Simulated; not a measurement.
The numbers below are computed, except where a source is named.
All-electron atom: Sg III in [Rn] 5f14 6d1 7s1 7p2 (not the ground configuration). Level of theory: scalar-relativistic Kohn-Sham, PBE, spin-unpolarised, spherical densities, finite nucleus; Fermi nuclear charge, rms radius 5.97 fm (estimated from 0.836 A^(1/3) + 0.57 fm) (a radial shooting solver on a logarithmic mesh with Libxc functionals).

Local quantities along the radius. ELF = 1/(1 + alpha^2) is the electron localisation function; alpha = (tau - tau_W)/tau_unif compares the Pauli kinetic energy density with that of the uniform gas; s = |grad rho|/(2 (3 pi^2)^(1/3) rho^(4/3)) is the reduced gradient; 4 pi r^2 rho is in e/bohr; -r V(r) is the screened charge that the Kohn-Sham potential presents (atomic units). tau is taken from the large components.

r (bohr)	ELF	alpha	s	4 pi r^2 rho	-r V(r)
0.0007664	1.000	0.01570	1.079	36.29	105.4
0.001047	1.000	0.01940	0.9388	51.08	105.2
0.001442	0.999	0.02522	0.8329	70.66	104.8
0.001986	0.999	0.03476	0.7614	94.41	104.4
0.002713	0.997	0.05118	0.7223	119.8	103.8
0.003736	0.993	0.08385	0.7121	143.9	103.0
0.005145	0.976	0.1552	0.7306	159.6	101.9
0.007029	0.907	0.3206	0.7660	161.0	100.5
0.009679	0.658	0.7208	0.7712	148.9	98.63
0.01333	0.367	1.314	0.6236	138.3	96.24
0.01821	0.389	1.254	0.3647	152.1	93.30
0.02508	0.651	0.7323	0.2882	193.5	89.56
0.03454	0.748	0.5810	0.3910	218.0	84.91
0.04718	0.528	0.9460	0.4780	191.4	79.39
0.06497	0.361	1.332	0.2795	174.5	72.72
0.08948	0.647	0.7391	0.2243	211.4	65.13
0.1222	0.608	0.8033	0.4059	189.9	56.85
0.1683	0.335	1.408	0.2604	142.7	47.77
0.2318	0.673	0.6972	0.2208	164.8	38.69
0.3167	0.564	0.8793	0.4975	112.2	30.27
0.4361	0.327	1.434	0.2928	62.77	22.51
0.6006	0.642	0.7463	0.2985	61.56	15.84
0.8271	0.505	0.9900	0.4638	38.86	10.49
1.13	0.503	0.9947	0.5596	20.58	7.069
1.556	0.417	1.183	0.8900	8.220	4.965
2.143	0.132	2.561	1.001	2.674	3.725
2.928	0.327	1.434	0.8297	1.511	3.188
4.032	0.403	1.218	1.676	0.6350	2.760
5.552	0.097	3.045	4.404	0.09976	2.490
7.585	0.003	18.46	16.66	0.004540	2.243

On this mesh the ELF has minima near r = 0.016, 0.065, 0.17, 0.44, 2.1 bohr, which separate the shells, and maxima near 0.035 (0.75), 0.11 (0.70), 0.27 (0.70), 0.60 (0.64), 1.3 (0.51), 3.4 (0.45).

Timing: the run behind this needed 0.26 s of wall time on one thread of Intel Xeon Platinum 8488C. The host was shared with other jobs.
